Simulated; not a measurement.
Eu2+, configuration [Kr] 4d10 4f7 5s2 5p5.75 5f0.25 (fractional occupations, a model configuration). Calculated with a radial shooting solver on a logarithmic mesh with Libxc functionals: scalar-relativistic Kohn-Sham, PBE, spin-unpolarised, spherical densities, finite nucleus; Fermi nuclear charge, rms radius 5.1115 fm.

X-ray form factor f0, the Fourier transform of the density (f0(0) = 61):

sin(theta)/lambda (1/angstrom),f0 (electrons)
0.05,60.136
0.1,58.065
0.15,55.196
0.2,51.852
0.25,48.405
0.3,45.110
0.4,39.366
0.5,34.720
0.6,30.862
0.8,24.792
1,20.565
1.25,17.223
1.5,14.981
2,11.306

Cost: the calculation behind this took 0.14 s of wall time on one thread (processor not recorded).
